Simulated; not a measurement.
Series Sivinyl3X: PBE-D4/def2-TZVP single points on relaxed structures, gas phase. Binding counts from free atoms in the multiplicity of their measured ground term, without zero-point energy. The structures are stationary points that may keep the symmetry of their start. Remarks come from the PBE and PBE0 runs and from stability tests at other levels; not every state was tested. HOMO above LUMO (over both spins), or a gap under 0.08 eV within one spin, warns that the state may not be the lowest or that an electron is smeared out.

| species | atoms | state | geometry | HOMO (eV) | LUMO (eV) | gap (eV) | vertical IE (eV) | vertical triplet (eV) | binding per atom (eV) | point group (within 0.1 Å) | remarks |
| --- | --- | --- | --- | --- | --- | --- | --- | --- | --- | --- | --- |
| Si(vinyl)3Br (C6H9BrSi) | 17 | singlet | r2SCAN-D4/def2-SVP | -6.67 | -1.82 | 4.85 | 9.03 | 4.12 | 4.38 | C3v | gap within one spin near zero (+1 doublet) |
| Si(vinyl)3(NEt2) (C10H19NSi) | 31 | singlet | r2SCAN-D4/def2-SVP | -4.79 | -1.66 | 3.13 | 7.44 | 3.84 | 4.33 | – | – |
| Si(vinyl)3(NiPr2) (C12H23NSi) | 37 | singlet | r2SCAN-D4/def2-SVP | -4.72 | -1.43 | 3.29 | 7.28 | 3.92 | 4.34 | – | – |

(1) Estimate the rows for Si(vinyl)3(NMe2) (C8H15NSi) (singlet, PBE-D4/def2-SVP geometry).

(1) 
| species | atoms | state | geometry | HOMO (eV) | LUMO (eV) | gap (eV) | vertical IE (eV) | vertical triplet (eV) | binding per atom (eV) | point group (within 0.1 Å) |
| --- | --- | --- | --- | --- | --- | --- | --- | --- | --- | --- |
| Si(vinyl)3(NMe2) (C8H15NSi) | 25 | singlet | PBE-D4/def2-SVP | -4.86 | -1.75 | 3.10 | 7.65 | 3.81 | 4.33 | – |

The gap (eV) runs from 3.10 (Si(vinyl)3(NMe2)) to 4.85 (Si(vinyl)3Br). The vertical IE (eV) runs from 7.28 (Si(vinyl)3(NiPr2)) to 9.03 (Si(vinyl)3Br). The vertical triplet (eV) runs from 3.81 (Si(vinyl)3(NMe2)) to 4.12 (Si(vinyl)3Br).

Run times: 20 of the runs behind this (inputs of 17 to 37 atoms) needed 3 s to 2.6 min of wall time each (median 7 s), on one NVIDIA H100 GPU, with 2 threads of AMD EPYC 7R13. Among them: PBE-D4/def2-TZVP single point (12 runs, 17 to 37 atoms), 3 to 12 s each; r2SCAN-D4/def2-SVP relaxation (3 runs, 17 to 37 atoms), 13 s to 2.6 min each; PBE-D4/def2-SVP relaxation (25 atoms), 1.7 min. Each time covers all that its run computed. The hosts and some GPUs were shared, and the program was a development build.
